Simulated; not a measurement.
Results of a calculation; reference values are marked as such.
Am4+, configuration [Rn] 5f4 6d1 (not the ground configuration).

Level of theory: scalar-relativistic Kohn-Sham, r2SCAN, spin-polarised, spherical densities, finite nucleus; open shells are filled with parallel spins first (spin-orbit coupling, left out, can overturn this in heavy ions); meta-GGA in the generalised Kohn-Sham scheme; Fermi nuclear charge, rms radius 5.9048 fm (a radial shooting solver on a logarithmic mesh with Libxc functionals).

Energy parts (hartree):
total: -30366.5306
kinetic: 36161.7491
electron-nucleus: -77114.8191
Hartree: 11085.3034
exchange-correlation: -498.7640

Orbitals (lengths in bohr, moments of r in powers of bohr):
orbital  occ.  eigenvalue (hartree)       <r^4>
1s up       1             -4615.301   1.651e-07
1s down     1             -4615.301   1.651e-07
2s up       1             -876.6133  0.00002223
2s down     1             -876.6119  0.00002223
2p up       3             -720.5422  0.00002091
2p down     3             -720.5408  0.00002091
3s up       1             -225.6193   0.0007810
3s down     1             -225.5919   0.0007808
3p up       3             -182.4810   0.0009552
3p down     3             -182.4522   0.0009550
3d up       5             -146.6951   0.0007425
3d down     5             -146.6726   0.0007423
4s up       1             -60.27368     0.01548
4s down     1             -60.26015     0.01549
4p up       3             -46.14800     0.02180
4p down     3             -46.13924     0.02180
4d up       5             -32.47190     0.02720
4d down     5             -32.46073     0.02718
4f up       7             -18.24424     0.02982
4f down     7             -18.22067     0.02972
5s up       1             -15.06175      0.2706
5s down     1             -14.97918      0.2677
5p up       3             -10.63972      0.4433
5p down     3             -10.52688      0.4387
5d up       5              -6.06983      0.8579
5d down     5              -5.93314      0.8548
5f up       4              -1.85155       4.337
5f down     0              -1.70841       4.564
6s up       1              -3.61019       5.604
6s down     1              -3.49477       5.811
6p up       3              -2.45098       11.65
6p down     3              -2.35606       12.00
6d up       1              -1.32602       39.52
6d down     0              -1.23203       40.68

The highest occupied level is 6d up at -36.083 eV. The configuration is held as typed, so some empty levels lie below it. Spin moment in Bohr magnetons: 5. Summed over all electrons, <r^2> = 48.97 bohr^2, which gives a Langevin (diamagnetic) susceptibility term of -38.8 x 10^-6 cm^3/mol. The spin density at the nucleus is -27.29 e/bohr^3 (1s 0.13, 2s -2.46, 3s -21.26, 4s 29.44, 5s -89.81, 6s 56.67).

Cost: the calculation behind this took 0.48 s of wall time on one thread (processor not recorded).
